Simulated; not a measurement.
Computed order of ionisation of roentgenium. At each step one electron was removed from each of the four highest sub-shells of the ion before, moves of one valence electron (up to charge 6) and the configuration listed by NIST were tried, and the lowest configuration was kept. Method: scalar-relativistic Kohn-Sham, r2SCAN, spin-polarised, spherical densities, finite nucleus; meta-GGA in the generalised Kohn-Sham scheme; Fermi nuclear charge, rms radius of each element as measured or else 0.836 A^(1/3) + 0.57 fm; computed with a radial shooting solver on a logarithmic mesh with Libxc functionals. Open shells are filled with parallel spins first.

| species | lowest configuration found | margin to the next tried (eV) | IE (eV) |
|---|---|---|---|
| Rg | [Rn] 5f14 6d9 7s2 | 1.602 | 12.011 |
| Rg+ | [Rn] 5f14 6d8 7s2 | 0.457 | 21.327 |
| Rg2+ | [Rn] 5f14 6d8 7s1 | 0.884 | 31.799 |
| Rg3+ | [Rn] 5f14 6d7 7s1 | 0.413 | 43.167 |
| Rg4+ | [Rn] 5f14 6d7 | 0.252 | 54.979 |
| Rg5+ | [Rn] 5f14 6d6 | 0.755 | 67.573 |
| Rg6+ | [Rn] 5f14 6d5 | 7.900 | 86.783 |
| Rg7+ | [Rn] 5f14 6d4 | 53.242 | 101.19 |
| Rg8+ | [Rn] 5f14 6d3 | 55.324 | 115.96 |
| Rg9+ | [Rn] 5f14 6d2 | 57.571 | 131.00 |
| Rg10+ | [Rn] 5f14 6d1 | 60.032 | 146.19 |
| Rg11+ | [Rn] 5f14 | 62.808 | 227.39 |
| Rg12+ | [Hg] 5f14 6p5 | 19.390 | 246.12 |
| Rg13+ | [Hg] 5f14 6p4 | 22.952 | 264.88 |

Open shells are spherical and high-spin; term and fine-structure splittings are not resolved. Spin-orbit splitting is averaged out at the scalar-relativistic level.

Time and hardware: 15 timed runs behind this took 0.37 to 0.44 s of wall time each (median 0.4 s), on one thread (processor not recorded).
